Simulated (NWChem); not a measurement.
```
                  SMILES   formula  geometry optimised at
-  ---------------------  --------  ---------------------
A                    ClI       ICl    PBE-D3(BJ)/def2-SVP
B  [OH][Zr]([F])([F])[F]    ZrHOF3          PBE0/def2-SVP
C  [Zr]([Cl])([OH])=[NH]  ZrNH2OCl          PBE0/def2-SVP
D         [AlH]([I])[Cl]    AlHICl          PBE0/def2-SVP
```

### Question
Rank by dipole moment, lowest first, as NWChem gives it at B3LYP/STO-3G, non-relativistic. Flexible species stand in one conformer each, which need not be the lowest.

### Answer
A (1.36 D), B (1.65 D), D (2.28 D), C (4.48 D)
